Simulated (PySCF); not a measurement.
Match each property card to its molecule.

Structures:
1. `C[C@@H]1[SiH2][C@H](Cl)C=C1Cl` (C5H8Cl2Si)
2. `[SiH3]OC1=NC1` (C2H5NOSi)
3. `CSBN` (CH6BNS)
4. `CC#CB(F)F` (C3H3BF2)
5. `FC(F)C1=CC=CC12CC2` (C8H8F2)

Card P (geometry PBE0-D3(BJ)/def2-SVP):
* Rotational constants A, B, C: 15.600, 2.276, 2.064 GHz
* Dipole moment (PBE0-D3(BJ)/def2-SVP): 1.95 D

Card Q (geometry PBE0-D3(BJ)/def2-SVP):
- Rotational constants A, B, C: 18.761, 3.109, 2.714 GHz
- Point group: Cs
- Dipole moment (PBE0-D3(BJ)/def2-SVP): 1.35 D

Card R (geometry PBE0-D3(BJ)/def2-SVP):
- Rotational constants A, B, C: 2.024, 1.234, 0.953 GHz
- Static isotropic polarisability (CAM-B3LYP/def2-SVPD): 91.1 au
- Strongest line among the 6 lowest singlet transitions (TDDFT CAM-B3LYP/def2-SVPD): S2 at 6.06 eV (205 nm, f = 0.230)
- Dipole moment (CAM-B3LYP/def2-SVPD): 1.78 D
- HOMO energy (CAM-B3LYP/def2-SVPD): -7.94 eV

Card S (geometry GFN2-xTB):
* Rotational constants A, B, C: 1.761, 0.826, 0.690 GHz
* Static isotropic polarisability (wB97X-D/def2-SVPD): 109.5 au
* Lowest singlet excitation (TDDFT wB97X-D/def2-SVPD): 6.02 eV (206 nm, f = 0.084)
* Point group: C1
* Lowest triplet excitation (Tamm–Dancoff) (TDA wB97X-D/def2-SVPD): 4.12 eV
* 13C chemical shifts (computed TMS as zero) by class (GIAO PBE0/pcSseg-1): 160.2 (1 C), 136.5 (1 C), 48.0 (1 C), 31.5 (1 C), 19.3 (1 C) ppm

Card T (geometry PBE0-D3(BJ)/def2-SVP):
* Rotational constants A, B, C: 9.846, 1.576, 1.371 GHz
* Static isotropic polarisability (B3LYP/def2-SVPD): 50.8 au
* Largest of the computed one-bond spin–spin couplings (means over like bonds) (B3LYP/pcJ-1): 13C–13C +183.5, 13C–11B +156.5, 13C–1H +139.4 (×3), 19F–11B -102.6 (×2), 13C–13C +72.4 Hz
* Lowest singlet excitation (TDDFT B3LYP/def2-SVPD): 5.03 eV (247 nm, f = 0.000)
* Vertical ionisation energy (ΔSCF B3LYP/def2-SVPD): 10.61 eV
* Strongest line among the 10 lowest singlet transitions (TDDFT B3LYP/def2-SVPD): S8 at 8.42 eV (147 nm, f = 0.964)

Species are written as SMILES; each is one conformer at its optimised geometry, gas phase, non-relativistic unless stated. Electronic properties by PySCF. NMR classes are plain means over equivalent atoms (diastereotopic ones count apart unless rotation or inversion swaps them), as if these changed places fast.

**Question.** Which card belongs to which structure?

**Answer.** P = 2, Q = 3, R = 5, S = 1, T = 4. What ties each card to its structure:
- 1 (card S), C5H8Cl2Si, monoisotopic mass 166.0 u, 8 heavy atoms: 5 C in 5 classes; point group C1; the least shielded carbon (160.2 ppm) is a vinylic C–Cl carbon; an asymmetric top with C = 0.690 GHz, the lowest such constant on the cards; polarisability 109.5 au for 86 electrons.
- 2 (card P), C2H5NOSi, monoisotopic mass 87.0 u, 5 heavy atoms: an asymmetric top with C = 2.064 GHz; dipole 1.95 D.
- 3 (card Q), CH6BNS, monoisotopic mass 75.0 u, 4 heavy atoms: point group Cs; an asymmetric top with C = 2.714 GHz, the highest such constant on the cards; dipole 1.35 D.
- 4 (card T), C3H3BF2, monoisotopic mass 88.0 u, 6 heavy atoms: an asymmetric top with C = 1.371 GHz; polarisability 50.8 au for 44 electrons.
- 5 (card R), C8H8F2, monoisotopic mass 142.1 u, 10 heavy atoms: an asymmetric top with C = 0.953 GHz; polarisability 91.1 au for 74 electrons; dipole 1.78 D.

Wall times: PBE0-D3(BJ)/def2-SVP geometry optimisation (4 runs, 9 to 18 atoms), 9.7 s to 2.9 min each; PBE0/pcSseg-1 NMR shielding (16 atoms), 31 s; B3LYP/pcJ-1 indirect spin-spin coupling (9 atoms), 34 s; TDDFT B3LYP/def2-SVPD (9 atoms), 39 s; TDDFT wB97X-D/def2-SVPD (16 atoms), 1.9 min; TDDFT CAM-B3LYP/def2-SVPD (18 atoms), 2.6 min. They ran on one thread of various AMD EPYC and Arm Neoverse processors (where recorded). The times give a sense of scale, and aren't a controlled comparison. Some hosts were shared with other jobs.
